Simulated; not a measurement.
Reactions of CH4OSSi, SMILES `S[SiH]1CO1`.

Isolated molecules relaxed with PBE0-D4/def2-TZVP; ΔE leaves out vibrations. CBS: MP2 limit from def2 TZ/QZ plus the TZ coupled-cluster correction, frozen cores. This one scheme is used for every species, atoms too. Functionals use def2-TZVPP. Open shells (•) are unrestricted, without spin–orbit coupling. Spin–orbit coupling would lower the free atoms: a little for C, O, S, Si. def2 core potentials past Kr. Bonds to As, I are less sure, by a few kJ/mol each and by 10 to 20 or more in all where they break to atoms, as the def2 sets lack core-valence functions. Scalar relativity is left out up to krypton. Each species was taken in one conformer, which may not be the lowest.

```csv
reaction,PBE-D4 (kJ/mol),CCSD(T)/CBS(def2) (kJ/mol)
`S[SiH]1CO1` + HI → `I[SiH]1CO1` + H₂S,-22,-26
`S[SiH]1CO1` → `OC1[SiH2]S1`,65,74
`S[SiH]1CO1` + `[AsH3]` → `[AsH2][SiH]1CO1` + H₂S,28,32
`S[SiH]1CO1` → `O[SiH2]C=S`,-3,-24
`S[SiH]1CO1` + HCl → `Cl[SiH]1CO1` + H₂S,-32,-36
`S[SiH]1CO1` + H–F → `F[SiH]1CO1` + H₂S,-64,-75
`S[SiH]1CO1` → `CS[Si]O`,-97,-98
`S[SiH]1CO1` → C• + 4 H• + O• + S• + Si•,2870,2813
`S[SiH]1CO1` → `C1O[SiH2]S1`,-47,-59
`S[SiH]1CO1` + `SS` → `SS[SiH]1CO1` + H₂S,-4,-4
```

Largest T1 diagnostic: 0.015, for `O[SiH2]C=S`.

Wall times of runs on species here (2 to 9 atoms): PBE-D4/def2-TZVPP single point (16 runs), 0.2 to 3.7 s each; PBE0-D4/def2-TZVP vibrational analysis (14 runs), 1.2 s to 2.8 min each. They ran on 2 to 4 threads of various AMD EPYC, Arm Neoverse and Intel Xeon processors (where recorded). Some hosts were shared, so the times are rough. The program was a development build.
